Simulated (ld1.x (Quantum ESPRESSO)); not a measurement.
germanium (Ge): ultrasoft pseudisation with PBEsol, scalar-relativistic reference atom.

Input for ld1.x (Quantum ESPRESSO) 7.5:

```
&input
   title='Ge', zed=32., rel=1, dft='PBESOL', iswitch=3,
   config='[Ar] 3d10 4s1.5 4p2.5',
   nld=2, rlderiv=2.70, eminld=-3.0, emaxld=5.0, deld=0.02
 /
 &inputp
   pseudotype=3, tm=.true., lloc=-1, rcloc=2.25,
   nlcc=.false.,
   which_augfun='PSQ', rmatch_augfun_nc=.true.,
   file_pseudopw='Ge.UPF', file_wfcaegen='ae.wfc', file_wfcncgen='nc.wfc', file_beta='beta', file_chi='chi', file_wfcusgen='us.wfc'
 /
4
4S  1  0   1.50   0.00  1.00  1.25  0.0
4S  1  0   0.00   1.10  1.00  1.25  0.0
4P  2  1   2.50   0.00  2.25  2.50  0.0
4P  2  1   0.00   1.40  2.25  2.50  0.0
 &test
   configts(1)='4s1.5 4p2.5'
 /
```

Command:

```bash
ld1.x < Ge.in > Ge.out
```

Resulting log (shortened: banner, matrices, multipoles, cross overlaps and the repeated all-electron block are left out):

```
[... start of the log left out ...]

     ------------------------ End of All-electron run ------------------------

     --------------------- Generating US pseudopotential ---------------------

      Generating local potential from pseudized AE potential:
      Matching radius rcloc =   2.2500

      Local pseudo, rcloc= 2.246 Estimated cut-off energy=     4.84 Ry
      Wfc-us  4S rcutus= 1.264  Estimated cut-off energy=    73.60 Ry
      Wfc-us  4S rcutus= 1.264  Estimated cut-off energy=    26.19 Ry
      Wfc-us  4P rcutus= 2.482  Estimated cut-off energy=    12.38 Ry
      Wfc-us  4P rcutus= 2.482  Estimated cut-off energy=    19.47 Ry

     Q pseudized with Bessel functions
     Expected ecutrho=     177.2805 due to l1=  0   l2=  1

       Warning: n=1, l=0 expected 0 nodes, found 1
       Setting wfc to zero for this iteration
       (This warning will only be printed once per wavefunction)

       Zero norm: self consistency problem; state:  1 (l=  0, j=0.0)

     ------------------- End of pseudopotential generation -------------------

     Computing logarithmic derivative in   2.69267
       Zero norm: self consistency problem; state:  1 (l=  0, j=0.0)
       Zero norm: self consistency problem; state:  1 (l=  0, j=0.0)
       Zero norm: self consistency problem; state:  1 (l=  0, j=0.0)

 %%%%%%%%%%%%%%%%%%%%%%%%%%%%%%%%%%%%%%%%%%%%%%%%%%%%%%%%%%%%%%%%%%%%%%%%%%%%%%
     Error in routine chargeps (1):
     negative rho
 %%%%%%%%%%%%%%%%%%%%%%%%%%%%%%%%%%%%%%%%%%%%%%%%%%%%%%%%%%%%%%%%%%%%%%%%%%%%%%

     stopping ...
```

The run stopped because the pseudo-density turned negative during the self-consistent test, most likely because a state had been found with a wrong node count and its wave set to zero before.

The run took about 0.43 s on one core of a shared server CPU.
